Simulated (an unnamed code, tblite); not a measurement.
Redistribution: CHBrF2 + C2H5Br → C2H4F2 + CH2Br2

Species: CHBrF2 (bromodifluoromethane) `FC(F)Br`, singlet; C2H5Br `CCBr`, singlet; C2H4F2 `CC(F)F`, singlet; CH2Br2 (dibromomethane) `BrCBr`, singlet. The partners trade Br for CH3; both sit on C, so the bond types are kept.

Shapes, held fixed at every level: PBE0-D4/def2-TZVP. Programs: unnamed code, tblite 0.8.0. The zero-point and thermal change to 298 K, harmonic and unscaled (PBE0-D4/def2-TZVP), is -0.3 kJ/mol.

Problem. Estimate the reaction enthalpy at 298 K.

Solution. From tabulated heats of formation (Active Thermochemical Tables), ΔH(298 K) = -10.0 kJ/mol. Nearest: CCSD(T)/def2-TZVPP (+0.4); farthest: SPW92/def2-TZVPP (+8.9). 9 of 9 levels lie within 10 kJ/mol. Relativity is left out for Br. Outer-core shells of Br are correlated, in sets that cover them unevenly. Core time is wall time times threads, on shared x86 and Arm servers, and rough.

```tsv
level	kind	ΔH (kJ/mol)	computed − measured	core time (all species)
GFN2-xTB	semi-empirical	-8.1	+2.0	–
HF/def2-SVP	Hartree–Fock	-14.2	-4.1	–
SPW92/def2-TZVPP	LDA	-1.2	+8.9	9.8 s
PBE-D4/def2-TZVPP	GGA	-2.5	+7.6	19 s
r2SCAN0-D4/def2-TZVPP	global hybrid	-5.6	+4.4	42 s
wB97M-V/def2-TZVPP	range-separated hybrid	-7.6	+2.5	88 s
MP2/def2-SVP	perturbation theory	-7.0	+3.0	–
CCSD(T)/def2-SVP	coupled cluster or CI	-7.1	+2.9	22 s
CCSD(T)/def2-TZVPP	coupled cluster or CI	-9.7	+0.4	4.5 min
```

Timing: 41 timed runs behind this, on 1 to 4 threads of various Arm Neoverse and Intel Xeon processors (where recorded). Some hosts were shared with other jobs. The unnamed code was a development build.
